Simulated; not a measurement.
Reactions of C$_{3}$H$_{6}$BClS, SMILES `CB(C=S)CCl`.

Program: an electronic-structure code. Geometries: PBE0-D4/def2-TZVP. ΔE: electronic, gas phase. CBS: MP2 limit from def2 TZ/QZ plus the TZ coupled-cluster correction, frozen cores. This one scheme is used for every species. Double bonds are as drawn, so ΔE can hold a change between cis and trans. DFT in def2-TZVPP. def2 core potentials past Kr. For Br, In, Te outer-core shells are correlated without core-valence functions, which leaves a few kJ/mol of doubt a bond. Scalar relativity is left out up to krypton. One conformer a species, not always the lowest.

```tsv
reaction	PBE-D4 (kJ/mol)
`CB(C=S)CCl` + `C#C[SiH2]C[SiH3]` → `C#CB(C)CCl` + `[SiH3]C[SiH2]C=S`	4
`CB(C=S)CCl` + `CC=N` → `CC(=N)CCl` + `CBC=S`	22
`CB(C=S)CCl` + `[CH3][InH2]` → `CBC=S` + `[CH3][InH][CH2]Cl`	24
`CB(C=S)CCl` + `C/C=C(\N)F` → `CB(N)CCl` + `C/C=C(\F)C=S`	-151
`CB(C=S)CCl` + `C#C` → `C#CB(C)CCl` + `C=S`	-27
`CB(C=S)CCl` + `[SiH3][TeH]` → `[SiH3][Te]CCl` + `CBC=S`	50
`CB(C=S)CCl` + `FBS` → `CB(F)CCl` + `S=CBS`	-12
`CB(C=S)CCl` + `C[SiH2]Br` → `CB(C)C=S` + `ClC[SiH2]Br`	16
```

Question: Give the CCSD(T)/CBS values in the same order. (An estimate is asked.)

Answer: Computed: 5, 27, 22, -154, -29, 54, -14, 15 kJ/mol.

Largest T1 diagnostic: 0.019, for `CBC=S`.

Wall-clock times of runs on species here: CCSD(T)/def2-TZVPP single point (22 runs), 1.1 s to 6.1 min each. They ran on 2 to 4 threads of various AMD EPYC, Arm Neoverse and Intel Xeon processors (where recorded), plus one NVIDIA H100 GPU for one of the runs. Some shared hosts and GPUs; development build.
